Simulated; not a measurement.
Species: As II. Configuration: [Ar] 3d10 4s1 4p3 (not the ground configuration).

Method: scalar-relativistic Kohn-Sham, exchange-only LDA, spin-polarised, spherical densities, finite nucleus; open shells are filled with parallel spins first; Fermi nuclear charge, rms radius 4.0968 fm; computed with a radial shooting solver on a logarithmic mesh with Libxc functionals.

Energy parts (eV):
total: -61342.450
kinetic: 62557.628
electron-nucleus: -147746.651
Hartree: 25953.477
exchange: -2106.904

Orbitals (lengths in bohr, moments of r in powers of bohr; r(max) is where P^2 peaks; r(90%) holds 90 % of the orbital's charge):
1s up: occ. 1; eigenvalue (eV) -11707.04; r(90%) 0.0814; r(max) 0.02978; <r> 0.04556
1s down: occ. 1; eigenvalue (eV) -11706.78; r(90%) 0.0814; r(max) 0.02978; <r> 0.04556
2s up: occ. 1; eigenvalue (eV) -1493.175; r(90%) 0.314; r(max) 0.1703; <r> 0.2031
2s down: occ. 1; eigenvalue (eV) -1493.059; r(90%) 0.314; r(max) 0.1704; <r> 0.2031
2p up: occ. 3; eigenvalue (eV) -1311.816; r(90%) 0.290; r(max) 0.1363; <r> 0.1774
2p down: occ. 3; eigenvalue (eV) -1311.641; r(90%) 0.290; r(max) 0.1363; <r> 0.1774
3s up: occ. 1; eigenvalue (eV) -198.7907; r(90%) 0.897; r(max) 0.5223; <r> 0.6001
3s down: occ. 1; eigenvalue (eV) -198.4620; r(90%) 0.895; r(max) 0.5223; <r> 0.5992
3p up: occ. 3; eigenvalue (eV) -142.7488; r(90%) 0.951; r(max) 0.5211; <r> 0.6190
3p down: occ. 3; eigenvalue (eV) -142.3426; r(90%) 0.947; r(max) 0.5211; <r> 0.6171
3d up: occ. 5; eigenvalue (eV) -50.3540; r(90%) 1.15; r(max) 0.4757; <r> 0.6832
3d down: occ. 5; eigenvalue (eV) -49.6227; r(90%) 1.12; r(max) 0.4748; <r> 0.6702
4s up: occ. 1; eigenvalue (eV) -24.7639; r(90%) 2.76; r(max) 1.591; <r> 1.858
4s down: occ. 0; eigenvalue (eV) -18.9163; r(90%) 2.76; r(max) 1.541; <r> 1.836
4p up: occ. 3; eigenvalue (eV) -14.5615; r(90%) 3.40; r(max) 1.876; <r> 2.252
4p down: occ. 0; eigenvalue (eV) -8.6094; r(90%) 3.77; r(max) 1.841; <r> 2.394

The highest occupied level is 4p up at -14.561 eV. The configuration is held as typed, so some empty levels lie below it. The density falls to 0.001 e/bohr^3 at r = 4.01 bohr. The spin density at the nucleus is 24.82 e/bohr^3 (1s -0.08, 2s 0.15, 3s -0.39, 4s 25.14).

Timing: the run behind this took 0.11 s on one thread (processor not recorded).
